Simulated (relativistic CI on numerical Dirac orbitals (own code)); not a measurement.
## Slater and spin-orbit integrals, Lv57+

These numbers are calculated, not measured: Dirac-Coulomb-Breit CI, orbitals from a KLI potential per configuration, model QED, unscaled Slater integrals (own radial code, finite nucleus).

Slater integrals F^k, G^k are unscaled and averaged over j, outside the closed core [Ar] 3d10; ζ comes from projecting the Hamiltonian with its Breit term on Σ l·s of the shell.

- 4s2 4p6 4d10 4f13: ζ(4f) = 106660 cm⁻¹; <r>(4f) = 0.2268, <r^2>(4f) = 0.05857 (bohr units).
- 4s2 4p6 4d9 4f14: ζ(4d) = 499980 cm⁻¹; <r>(4d) = 0.2435, <r^2>(4d) = 0.06807 (bohr units).
- 4s2 4p6 4d10 4f12 5s: F^2(4f,4f) = 469600, F^4(4f,4f) = 307640, F^6(4f,4f) = 225490, ζ(4f) = 107850, G^3(4f,5s) = 71856 cm⁻¹; <r>(4f) = 0.2259, <r^2>(4f) = 0.05808, <r>(5s) = 0.3846, <r^2>(5s) = 0.1656 (bohr units).

Averages of the first 10 configurations, taken without configuration mixing, which lowers the lowest level and can move excited configurations by several eV; other configurations of the list can lie among them:

```
          Configuration  Parity  States  Average energy above the lowest level (eV)
      4s2 4p6 4d10 4f13     odd      14                                        20.0
       4s2 4p6 4d9 4f14    even      10                                       626.3
   4s2 4p6 4d10 4f12 5s    even     182                                       507.7
  4s2 4p6 4d10 4f11 5s2     odd     364                                      1013.2
      4s2 4p5 4d10 4f14     odd       6                                      1447.3
   4s2 4p6 4d10 4f12 5p     odd     546                                       877.2
4s2 4p6 4d10 4f11 5s 5p    even    4368                                      1378.2
    4s2 4p6 4d9 4f13 5s     odd     280                                      1109.3
   4s2 4p6 4d9 4f12 5s2    even     910                                      1610.2
   4s2 4p6 4d10 4f12 5d    even     910                                      1221.7
```

Run time: the run behind this took 2.3 s on one thread (processor not recorded).
